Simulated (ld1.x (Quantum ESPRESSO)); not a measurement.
## Building the RRKJ potential for At (Z = 85) (PBEsol, fully relativistic).

Input for ld1.x (Quantum ESPRESSO) 7.5:

```
&input
   title='At', zed=85., rel=2, dft='PBESOL', iswitch=3,
   config='[Xe] 4f14 5d10 6s2 6p5', rel_dist='average',
   nld=3, rlderiv=1.85, eminld=-3.0, emaxld=5.0, deld=0.02
 /
 &inputp
   pseudotype=2, tm=.false., rho0=0.01, lloc=0,
   nlcc=.false.,
   file_pseudopw='At.UPF', file_wfcaegen='ae.wfc', file_wfcncgen='nc.wfc', file_beta='beta', file_chi='chi'
 /
2
6P  2  1   5.00   0.00  1.70  1.70  0.0
6S  1  0   2.00   0.00  1.45  1.45  0.0
 &test
   configts(1)='6s2 6p5'
 /
```

Command:

```bash
ld1.x < At.in > At.out
```

Output (shortened: banner, matrices, multipoles, cross overlaps and the repeated all-electron block are left out):

```
Program LD1 v.7.5
     --------------------------- All-electron run ----------------------------

     At
     dirac relativistic calculation

     atomic number is 85.00
     dft =PBESOL   lsd =0 sic =0 latt =0  beta=0.20 tr2=1.0E-14
     Exchange-correlation= PBESOL
                           (   1   4  10   8   0   0   0)
     mesh =1285 r(mesh) = 100.21809 a.u. xmin = -7.00 dx = 0.01250
     1 Ry =  13.60569312 eV, c = 137.03599908

     n l j   nl                  e(Ry)          e(Ha)          e(eV)
     Spin orbit split results
     1 0 0.5 1S 1( 2.00)     -7035.7478     -3517.8739    -95726.2254
     2 0 0.5 2S 1( 2.00)     -1274.2762      -637.1381    -17337.4104
     2 1 0.5 2P 1( 2.00)     -1225.2842      -612.6421    -16670.8403
     2 1 1.5 2P 1( 4.00)     -1034.2328      -517.1164    -14071.4545
     3 0 0.5 3S 1( 2.00)      -310.8274      -155.4137     -4229.0218
     3 1 0.5 3P 1( 2.00)      -288.6793      -144.3396     -3927.6816
     3 1 1.5 3P 1( 4.00)      -245.6128      -122.8064     -3341.7319
     4 0 0.5 4S 1( 2.00)       -73.1607       -36.5803      -995.4016
     4 1 0.5 4P 1( 2.00)       -63.4545       -31.7273      -863.3427
     4 1 1.5 4P 1( 4.00)       -52.6923       -26.3461      -716.9148
     3 2 1.5 3D 1( 4.00)      -209.6284      -104.8142     -2852.1397
     3 2 2.5 3D 1( 6.00)      -200.5730      -100.2865     -2728.9347
     5 0 0.5 5S 1( 2.00)       -13.6498        -6.8249      -185.7143
     5 1 0.5 5P 1( 2.00)       -10.1815        -5.0908      -138.5267
     5 1 1.5 5P 1( 4.00)        -7.9832        -3.9916      -108.6170
     4 2 1.5 4D 1( 4.00)       -36.9827       -18.4913      -503.1748
     4 2 2.5 4D 1( 6.00)       -34.9764       -17.4882      -475.8786
     4 3 2.5 4F 1( 6.00)       -14.4978        -7.2489      -197.2522
     4 3 3.5 4F 1( 8.00)       -14.0204        -7.0102      -190.7578
     5 2 1.5 5D 1( 4.00)        -3.0635        -1.5318       -41.6814
     5 2 2.5 5D 1( 6.00)        -2.7754        -1.3877       -37.7611
     6 0 0.5 6S 1( 2.00)        -1.4182        -0.7091       -19.2953
     6 1 0.5 6P 1( 1.67)        -0.6539        -0.3270        -8.8972
     6 1 1.5 6P 1( 3.33)        -0.4344        -0.2172        -5.9097
     Averaged results
     1 0     1S 1( 2.00)     -7035.7478     -3517.8739    -95726.2254
     2 0     2S 1( 2.00)     -1274.2762      -637.1381    -17337.4104
     2 1     2P 1( 6.00)     -1097.9166      -548.9583    -14937.9165
     3 0     3S 1( 2.00)      -310.8274      -155.4137     -4229.0218
     3 1     3P 1( 6.00)      -259.9683      -129.9841     -3537.0485
     4 0     4S 1( 2.00)       -73.1607       -36.5803      -995.4016
     4 1     4P 1( 6.00)       -56.2797       -28.1398      -765.7241
     3 2     3D 1(10.00)      -204.1952      -102.0976     -2778.2167
     5 0     5S 1( 2.00)       -13.6498        -6.8249      -185.7143
     5 1     5P 1( 6.00)        -8.7160        -4.3580      -118.5869
     4 2     4D 1(10.00)       -35.7789       -17.8895      -486.7971
     4 3     4F 1(14.00)       -14.2250        -7.1125      -193.5411
     5 2     5D 1(10.00)        -2.8906        -1.4453       -39.3293
     6 0     6S 1( 2.00)        -1.4182        -0.7091       -19.2953
     6 1     6P 1( 5.00)        -0.5075        -0.2538        -6.9055

     final scf error:  9.9E-15 reached in  28 iterations

     Etot =  -45843.334644 Ry,  -22921.667322 Ha, -623730.342899 eV

     Ekin =   54143.854583 Ry,   27071.927292 Ha,  736664.669956 eV
     Encl = -116685.501866 Ry,  -58342.750933 Ha,-1587587.130286 eV
     Eh   =   17517.676583 Ry,    8758.838291 Ha,  238340.131810 eV
     Exc  =    -819.363944 Ry,    -409.681972 Ha,  -11148.014379 eV

     normalization and overlap integrals

     s(1S/1S) =  1.000000  <r> =   0.0153  <r2> =    0.0003  r(max) =   0.0093
     s(2S/2S) =  1.000000  <r> =   0.0636  <r2> =    0.0049  r(max) =   0.0541
     s(2P/2P) =  1.000000  <r> =   0.0520  <r2> =    0.0034  r(max) =   0.0400
     s(2P/2P) =  1.000000  <r> =   0.0613  <r2> =    0.0046  r(max) =   0.0477
     s(3S/3S) =  1.000000  <r> =   0.1653  <r2> =    0.0314  r(max) =   0.1526
     s(3P/3P) =  1.000000  <r> =   0.1560  <r2> =    0.0284  r(max) =   0.1433
     s(3P/3P) =  1.000000  <r> =   0.1729  <r2> =    0.0347  r(max) =   0.1584
     s(4S/4S) =  1.000000  <r> =   0.3631  <r2> =    0.1490  r(max) =   0.3438
     s(4P/4P) =  1.000000  <r> =   0.3633  <r2> =    0.1503  r(max) =   0.3395
     s(4P/4P) =  1.000000  <r> =   0.3984  <r2> =    0.1804  r(max) =   0.3753
     s(3D/3D) =  1.000000  <r> =   0.1498  <r2> =    0.0263  r(max) =   0.1234
     s(3D/3D) =  1.000000  <r> =   0.1549  <r2> =    0.0280  r(max) =   0.1281
     s(5S/5S) =  1.000000  <r> =   0.7891  <r2> =    0.6971  r(max) =   0.7370
     s(5P/5P) =  1.000000  <r> =   0.8346  <r2> =    0.7840  r(max) =   0.7652
     s(5P/5P) =  1.000000  <r> =   0.9207  <r2> =    0.9542  r(max) =   0.8456
     s(4D/4D) =  1.000000  <r> =   0.4001  <r2> =    0.1848  r(max) =   0.3614
     s(4D/4D) =  1.000000  <r> =   0.4111  <r2> =    0.1949  r(max) =   0.3706
     s(4F/4F) =  1.000000  <r> =   0.4150  <r2> =    0.2045  r(max) =   0.3270
     s(4F/4F) =  1.000000  <r> =   0.4209  <r2> =    0.2103  r(max) =   0.3312
     s(5D/5D) =  1.000000  <r> =   1.1031  <r2> =    1.3974  r(max) =   0.9463
     s(5D/5D) =  1.000000  <r> =   1.1406  <r2> =    1.4956  r(max) =   0.9825
     s(6S/6S) =  1.000000  <r> =   1.9564  <r2> =    4.3169  r(max) =   1.7243
     s(6P/6P) =  1.000000  <r> =   2.3707  <r2> =    6.4397  r(max) =   1.9785
     s(6P/6P) =  1.000000  <r> =   2.7495  <r2> =    8.7097  r(max) =   2.2702

     ------------------------ End of All-electron run ------------------------

     --------------------- Generating NC pseudopotential ---------------------

      Generating local pot.: lloc=0, matching radius rcloc =   1.4500

     Fully relativistic calculation: |psi|^2

     Wfc 6P LC norm =  0.99990010 SC norm =  0.00009937 missing  0.00000053

     Wfc 6P LC norm =  0.99992706 SC norm =  0.00006365 missing  0.00000930

      Wfc   6P  rcut= 1.703  Estimated cut-off energy=       58.74 Ry
      This function has    0 nodes for 0 < r <    1.703

      Wfc   6P  rcut= 1.703  Estimated cut-off energy=       57.63 Ry
      This function has    0 nodes for 0 < r <    1.703

     ------------------- End of pseudopotential generation -------------------

     Computing logarithmic derivative in   1.84710
     Message from routine run_pseudo:
     Warning: convergence not achieved
     Computing logarithmic derivative in   1.84710
     Computing the partial wave expansion
       no projector for channel:   0
     R is outside the sphere for l=    1 j= 0.50
     R is outside the sphere for l=    1 j= 1.50

     ---------------------- Testing the pseudopotential ----------------------

     At
     dirac relativistic calculation

     atomic number is 85.00   valence charge is  7.00
     dft =PBESOL   lsd =0 sic =0 latt =0  beta=0.20 tr2=1.0E-14
     mesh =1285 r(mesh) = 100.21809 xmin = -7.00 dx = 0.01250

     n l  j  nl             e AE (Ry)       e PS (Ry)    De AE-PS (Ry)
     1 0 0.5 6S   1( 2.00)       -1.41818       -1.41817       -0.00000
     2 1 0.5 6P   1( 1.67)       -0.65394       -0.65393       -0.00001
     2 1 1.5 6P   1( 3.33)       -0.43435       -0.43435        0.00000

     eps = 4.3E-13  iter =201

     Etot =  -45843.334644 Ry,  -22921.667322 Ha, -623730.342899 eV
     Etotps =   -22.332548 Ry,     -11.166274 Ha,    -303.849789 eV

     Ekin =       6.329384 Ry,       3.164692 Ha,      86.115650 eV
     Encl =     -43.084011 Ry,     -21.542006 Ha,    -586.187836 eV
     Ehrt =      18.190523 Ry,       9.095261 Ha,     247.494670 eV
     Ecxc =      -4.094121 Ry,      -2.047061 Ha,     -55.703355 eV
     Epseu=       0.325679 Ry,       0.162839 Ha,       4.431082 eV

     ---------------------- End of pseudopotential test ----------------------
```

Generation and configuration tests took about 3.5 s on one core of a shared server CPU.

Transferability test of the new file with ld1.x, input:

```
&input
   title='At', zed=85., rel=2, dft='PBESOL', iswitch=2,
   config='[Xe] 4f14 5d10 6s2 6p5', rel_dist='average'
 /
 &test
   file_pseudo='At.UPF', nconf=8,
   configts(1)='6s2 6p5',
   configts(2)='6s2 6p4',
   configts(3)='6s2 6p3',
   configts(4)='6s2 6p2',
   configts(5)='6s1 6p5',
   configts(6)='6s1 6p6',
   configts(7)='6s2 6p1',
   configts(8)='6s2 6p5.3'
 /
```

```bash
ld1.x < At.test.in > At.test.out
```

Pseudopotential blocks of its output, shortened (energy terms left out; the distinct warnings before each block abridged to one line each):

```
     Warning: convergence not achieved
     ---------------------- Testing the pseudopotential ----------------------

     n l  j  nl             e AE (Ry)       e PS (Ry)    De AE-PS (Ry)
     1 0 0.5 6S   1( 2.00)       -1.41818       -1.41817       -0.00000
     2 1 0.5 6P   1( 1.67)       -0.65394       -0.65393       -0.00001
     2 1 1.5 6P   1( 3.33)       -0.43435       -0.43435        0.00000

     eps = 2.8E-12  iter =201

     Etot =  -45843.334644 Ry,  -22921.667322 Ha, -623730.342899 eV
     Etotps =   -22.332548 Ry,     -11.166274 Ha,    -303.849789 eV

     ---------------------- End of pseudopotential test ----------------------

          Warning: convergence not achieved
     ---------------------- Testing the pseudopotential ----------------------

     n l  j  nl             e AE (Ry)       e PS (Ry)    De AE-PS (Ry)
     1 0 0.5 6S   1( 2.00)       -2.04361       -2.04366        0.00004
     2 1 0.5 6P   1( 1.33)       -1.24830       -1.24844        0.00014
     2 1 1.5 6P   1( 2.67)       -0.99933       -0.99974        0.00041

     eps = 2.4E-12  iter =201

     Etot =  -45842.545630 Ry,  -22921.272815 Ha, -623719.607817 eV
     Etotps =   -21.543409 Ry,     -10.771704 Ha,    -293.113009 eV
     dEtot_ae =       0.789014 Ry
     dEtot_ps =       0.789139 Ry,   Delta E=      -0.000125 Ry

     ---------------------- End of pseudopotential test ----------------------

          Warning: convergence not achieved
     ---------------------- Testing the pseudopotential ----------------------

     n l  j  nl             e AE (Ry)       e PS (Ry)    De AE-PS (Ry)
     1 0 0.5 6S   1( 2.00)       -2.73494       -2.73553        0.00059
     2 1 0.5 6P   1( 1.00)       -1.90454       -1.90520        0.00066
     2 1 1.5 6P   1( 2.00)       -1.62445       -1.62598        0.00153

     eps = 1.9E-11  iter =201

     Etot =  -45841.149898 Ry,  -22920.574949 Ha, -623700.617922 eV
     Etotps =   -20.146949 Ry,     -10.073474 Ha,    -274.113202 eV
     dEtot_ae =       2.184746 Ry
     dEtot_ps =       2.185599 Ry,   Delta E=      -0.000853 Ry

     ---------------------- End of pseudopotential test ----------------------

          Warning: convergence not achieved
     ---------------------- Testing the pseudopotential ----------------------

     n l  j  nl             e AE (Ry)       e PS (Ry)    De AE-PS (Ry)
     1 0 0.5 6S   1( 2.00)       -3.47603       -3.47757        0.00155
     2 1 0.5 6P   1( 0.67)       -2.60797       -2.60923        0.00126
     2 1 1.5 6P   1( 1.33)       -2.29517       -2.29848        0.00330

     eps = 2.9E-11  iter =201

     Etot =  -45839.094658 Ry,  -22919.547329 Ha, -623672.654959 eV
     Etotps =   -18.089785 Ry,      -9.044892 Ha,    -246.124061 eV
     dEtot_ae =       4.239985 Ry
     dEtot_ps =       4.242763 Ry,   Delta E=      -0.002777 Ry

     ---------------------- End of pseudopotential test ----------------------

          Warning: convergence not achieved
     ---------------------- Testing the pseudopotential ----------------------

     n l  j  nl             e AE (Ry)       e PS (Ry)    De AE-PS (Ry)
     1 0 0.5 6S   1( 1.00)       -2.11558       -2.11359       -0.00199
     2 1 0.5 6P   1( 1.67)       -1.30695       -1.30566       -0.00129
     2 1 1.5 6P   1( 3.33)       -1.04830       -1.04867        0.00038

     eps = 8.7E-13  iter =201

     Etot =  -45841.574386 Ry,  -22920.787193 Ha, -623706.393369 eV
     Etotps =   -20.573105 Ry,     -10.286553 Ha,    -279.911353 eV
     dEtot_ae =       1.760258 Ry
     dEtot_ps =       1.759443 Ry,   Delta E=       0.000815 Ry

     ---------------------- End of pseudopotential test ----------------------

          Warning: convergence not achieved
     ---------------------- Testing the pseudopotential ----------------------

     n l  j  nl             e AE (Ry)       e PS (Ry)    De AE-PS (Ry)
     1 0 0.5 6S   1( 1.00)       -1.48639       -1.48477       -0.00162
     2 1 0.5 6P   1( 2.00)       -0.70701       -0.70596       -0.00105
     2 1 1.5 6P   1( 4.00)       -0.47630       -0.47631        0.00001

     eps = 4.2E-11  iter =201

     Etot =  -45842.412631 Ry,  -22921.206316 Ha, -623717.798276 eV
     Etotps =   -21.411064 Ry,     -10.705532 Ha,    -291.312367 eV
     dEtot_ae =       0.922013 Ry
     dEtot_ps =       0.921484 Ry,   Delta E=       0.000529 Ry

     ---------------------- End of pseudopotential test ----------------------

          Warning: convergence not achieved
     ---------------------- Testing the pseudopotential ----------------------

     n l  j  nl             e AE (Ry)       e PS (Ry)    De AE-PS (Ry)
     1 0 0.5 6S   1( 2.00)       -4.25655       -4.25850        0.00195
     2 1 0.5 6P   1( 0.33)       -3.34880       -3.34913        0.00033
     2 1 1.5 6P   1( 0.67)       -3.00167       -3.00588        0.00422

     eps = 8.2E-12  iter =201

     Etot =  -45836.338924 Ry,  -22918.169462 Ha, -623635.161279 eV
     Etotps =   -15.331041 Ry,      -7.665520 Ha,    -208.589439 eV
     dEtot_ae =       6.995720 Ry
     dEtot_ps =       7.001507 Ry,   Delta E=      -0.005787 Ry

     ---------------------- End of pseudopotential test ----------------------

          Warning: convergence not achieved
     ---------------------- Testing the pseudopotential ----------------------

     n l  j  nl             e AE (Ry)       e PS (Ry)    De AE-PS (Ry)
     1 0 0.5 6S   1( 2.00)       -1.24758       -1.24764        0.00006
     2 1 0.5 6P   1( 1.77)       -0.49142       -0.49144        0.00001
     2 1 1.5 6P   1( 3.53)       -0.28022       -0.28020       -0.00002

     eps = 1.8E-12  iter =201

     Etot =  -45843.463155 Ry,  -22921.731577 Ha, -623732.091376 eV
     Etotps =   -22.461059 Ry,     -11.230530 Ha,    -305.598282 eV
     dEtot_ae =      -0.128511 Ry
     dEtot_ps =      -0.128512 Ry,   Delta E=       0.000001 Ry

     ---------------------- End of pseudopotential test ----------------------
```
